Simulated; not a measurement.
Reactions of CH$_{6}$BN, SMILES `CBN`.

Calculated with an electronic-structure code (gas phase, PBE0-D4/def2-TZVP geometries, no zero-point term in ΔE). CCSD(T)/CBS is the MP2 limit (def2-TZVPP, def2-QZVPP) plus CCSD(T) − MP2 in def2-TZVPP, frozen cores. This one scheme is used for every species. Functionals use def2-TZVPP. def2 core potentials past Kr. For I, In, Se outer-core shells are correlated without core-valence functions, which leaves a few kJ/mol of doubt a bond. Scalar relativity is left out up to krypton. One conformer a species, not always the lowest.

```
                                              reaction  ωB97M-V (eV)  ωB97X-V (eV)  MP2/CBS(def2) (eV)  PBE0-D4 (eV)  CCSD(T)/CBS(def2) (eV)
`CBN` + `[OH][In]([F])[F]` → `C[O][In]([F])[F]` + `BN`          1.13          1.07                1.19          1.13                    1.12
                       `CBN` + `CNC` → `CBN(C)C` + NH₃         -0.09         -0.08               -0.16         -0.10                   -0.14
                         `CBN` + `CCS` → `CBSCC` + NH₃          0.44          0.43                0.34          0.38                    0.38
                         `CBN` + `FCS` → `CBSCF` + NH₃          0.47          0.46                0.38          0.42                    0.41
                         `CBN` + `NCF` → `CBNCF` + NH₃          0.07          0.08                0.04          0.08                    0.04
                        `CBN` + H₂Se → `NB[SeH]` + CH₄         -0.63         -0.64               -0.75         -0.68                   -0.69
             `CBN` + `O=CCC1CO1` → `CBC=O` + `NCC1CO1`          2.20          2.16                2.23          2.18                    2.17
                           `CBN` + `PS` → `NBPS` + CH₄         -0.05         -0.07               -0.12         -0.11                   -0.09
                              `CBN` + HI → `CBI` + NH₃          0.70          0.68                0.51          0.64                    0.59
                 `CBN` + `O=C(O)O` → `CBOC(=O)O` + NH₃          0.26          0.25                0.24          0.31                    0.22
```

Largest T1 diagnostic: 0.018, for `[OH][In]([F])[F]`.

Wall-clock times of runs on species here (2 to 15 atoms): PBE0-D4/def2-TZVPP single point (25 runs), 0.25 to 7 s each on 2 to 4 threads; wB97M-V/def2-TZVPP single point (25 runs), 0.9 to 29 s each on 2 to 4 threads; PBE0-D4/def2-TZVP relaxation (25 runs), 0.85 s to 2.2 min each on 2 to 4 threads, plus one NVIDIA H100 GPU for one of the runs; PBE0-D4/def2-TZVP vibrational analysis (20 runs), 1.7 s to 5.1 min each on 2 to 4 threads, plus one NVIDIA H100 GPU for one of the runs. They ran on various AMD EPYC, Arm Neoverse and Intel Xeon processors (where recorded). Some hosts and some GPUs were shared, and the program was a development build.
